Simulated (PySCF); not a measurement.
Species: C3H6FNSi.
SMILES: `N[SiH2]C#CCF`

Torsions of this conformer, `[NH2:1][SiH2:2][C:3]#[C:4][CH2:5][F:6]`: H–N1–Si2–C3 69°, H–N1–Si2–C3 -69°.

The closed-shell ground state was solved at several levels (PySCF, density fitting, gas phase, non-relativistic). Isolated species at its PBE0-D3(BJ)/def2-SVP geometry (one conformer only).

| level | basis functions | total energy (Eh) | HOMO (eV) | LUMO (eV) | gap (eV) | dipole (D) |
| --- | --- | --- | --- | --- | --- | --- |
| PBE0/def2-TZVP | 228 | -561.6732 | -7.72 | -0.68 | 7.04 | 0.26 |
| LDA/pcSseg-1 | 139 | -558.6141 | -6.37 | -1.74 | 4.63 | 0.18 |
| PBE0/pcSseg-1 | 139 | -561.5113 | -7.68 | -0.57 | 7.11 | 0.32 |
| BP86/pcSseg-1 | 139 | -561.9697 | -6.34 | -1.57 | 4.77 | 0.16 |
| PBE0/6-31G* | 100 | -561.5144 | -7.40 | -0.27 | 7.13 | 0.21 |
| PBE0/IGLO-III | 279 | -561.6791 | -7.74 | -0.72 | 7.02 | 0.33 |
| B3LYP/pcSseg-1 | 139 | -561.9698 | -7.40 | -0.76 | 6.64 | 0.30 |
| PBE0/def2-SVPD | 175 | -561.2758 | -7.77 | -0.71 | 7.06 | 0.39 |
| PBE/pcSseg-1 | 139 | -561.4757 | -6.22 | -1.48 | 4.74 | 0.14 |
| PBE0/pcSseg-0 | 70 | -560.5772 | -7.38 | -0.45 | 6.93 | 0.62 |
| PBE0/cc-pVDZ | 118 | -561.5522 | -7.45 | -0.32 | 7.13 | 0.09 |

Problem. What might B3LYP/def2-SVPD (175 basis functions) give for the same quantities?

Solution. Total energy -561.7263 Eh, HOMO -7.51 eV, LUMO -0.92 eV, gap 6.59 eV, dipole 0.42 D.

Problem. How much does the basis alone move the frontier levels among the 7 PBE0 rows?

Solution. The HOMO by 0.39 eV and the LUMO by 0.45 eV. By rising basis size (HOMO, LUMO in eV): pcSseg-0 -7.38, -0.45; 6-31G* -7.40, -0.27; cc-pVDZ -7.45, -0.32; pcSseg-1 -7.68, -0.57; def2-SVPD -7.77, -0.71; def2-TZVP -7.72, -0.68; IGLO-III -7.74, -0.72.

Problem. In the pcSseg-1 basis, how does the gap go with the fixed share of exact exchange?

Solution. LDA (0 %) 4.63 eV; PBE (0 %) 4.74 eV; BP86 (0 %) 4.77 eV; B3LYP (20 %) 6.64 eV; PBE0 (25 %) 7.11 eV. Each rise in the share widens the gap here.

Problem. How far do the dipole and the HOMO energy spread over the levels?

Solution. The dipole runs from 0.09 to 0.62 D (mean 0.29 D) and the HOMO from -7.77 to -6.22 eV.

Time and hardware: 12 timed runs behind this (inputs of 12 atoms) took 5.7 s to 1.9 min of wall time each (median 14 s), on one thread of Arm Neoverse V1. Among them: PBE0/pcSseg-0 NMR shielding, 5.7 s; PBE0/cc-pVDZ NMR shielding, 10 s; B3LYP/pcSseg-1 NMR shielding, 11 s; BP86/pcSseg-1 NMR shielding, 16 s; PBE0/IGLO-III NMR shielding, 43 s; TDDFT PBE0/def2-SVPD, 1.9 min. This isn't a like-for-like benchmark. The hosts were shared with other jobs, which can slow a run.
